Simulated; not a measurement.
Reactions of `BCBS`.

Computed with an electronic-structure code on PBE0-D4/def2-TZVP structures; ΔE is electronic, products minus reactants. CCSD(T)/CBS is the MP2 limit (def2-TZVPP, def2-QZVPP) plus CCSD(T) − MP2 in def2-TZVPP, frozen cores. This one scheme is used for every species. DFT in def2-TZVPP. For Mg outer-core shells are correlated without core-valence functions, which leaves a few kJ/mol of doubt a bond. Each species was taken in one conformer, which may not be the lowest. Close contacts that the SMILES don't draw, and that count in the energies: S···B 2.15 Å in `BCC(F)S`; S···B 2.14 Å in `BCSBO`.

| reaction | B2PLYP (eV) | ωB97M-V (eV) | CCSD(T)/CBS(def2) (eV) |
| --- | --- | --- | --- |
| `BCBS` + `C#CCCF` → `BCBCC#C` + `FCS` | 1.14 | 0.97 | 1.06 |
| `BCBS` + `CCCF` → `BCB` + `FCCCS` | 1.56 | 1.52 | 1.53 |
| `BCBS` + H₂O → `OBS` + `BC` | -1.13 | -1.08 | -1.00 |
| `BCBS` + `[OH][AlH][Cl]` → `SB[O][AlH][Cl]` + `BC` | -1.13 | -1.08 | -1.06 |
| `BCBS` + `C[CH2][Mg][NH2]` → `BCBCC` + `[NH2][Mg][SH]` | -0.75 | -0.78 | -0.74 |
| `BCBS` + `CN[SiH2]Cl` → `BN(C)[SiH2]Cl` + `CBS` | -1.29 | -1.28 | -1.29 |
| `BCBS` + `C#CS` → `BSC#C` + `CBS` | -0.45 | -0.49 | -0.48 |
| `BCBS` + `NC(F)S` → `NBS` + `BCC(F)S` | -1.17 | -1.24 | -1.23 |
| `BCBS` + `OBS` → `BCSBO` + `BS` | 0.50 | 0.46 | 0.45 |
| `BCBS` + CH₄ → `BCBC` + H₂S | 1.01 | 0.96 | 0.99 |

Largest T1 diagnostic: 0.016, for `BCBCC#C`.

Wall-clock times of runs on species here (3 to 15 atoms): PBE0-D4/def2-TZVPP single point (28 runs), 0.2 to 9.6 s each; PBE0-D4/def2-TZVP vibrational analysis (25 runs), 0.8 s to 5.5 min each. They ran on 2 to 4 threads of various AMD EPYC, Arm Neoverse and Intel Xeon processors (where recorded). Some hosts were shared, and the program was a development build.
